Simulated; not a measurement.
W(C6H5Cl)(CO)3 (C₉H₅ClO₃W). Total charge 0; singlet. Geometry r2SCAN-D4/def2-SVP, basis def2-TZVP.

```tsv
run	HOMO (eV)	LUMO (eV)
A	-6.21	-1.83
B	-5.29	-2.51
C	-5.38	-2.61
D	-7.99	0.15
E	-5.52	-2.53
```

In the def2 sets W takes a core potential; there is no spin–orbit coupling. Single mean-field runs in def2-TZVP are fitted with def2-universal-jkfit.

Task: The runs used PBE, PBE0, r2SCAN, revPBE, ωB97X-V. Estimate which is which.

Result: A PBE0 (25 % exact exchange); B revPBE (0 % exact exchange); C PBE (0 % exact exchange); D ωB97X-V (range-separated); E r2SCAN (0 % exact exchange). Exact exchange lowers occupied and raises empty levels; among semilocal functionals meta-GGAs tend to open the gap a little, and such runs are hard to tell apart. The gap grows from 2.78 eV (PBE) to 8.14 eV (ωB97X-V).

Time and hardware: 5 timed runs behind this (inputs of 19 atoms) took 6 to 9.5 s of wall time each (median 7 s), on one NVIDIA H100 GPU, with 2 threads of AMD EPYC 7R13. The hosts and some GPUs were shared, and the program was a development build.
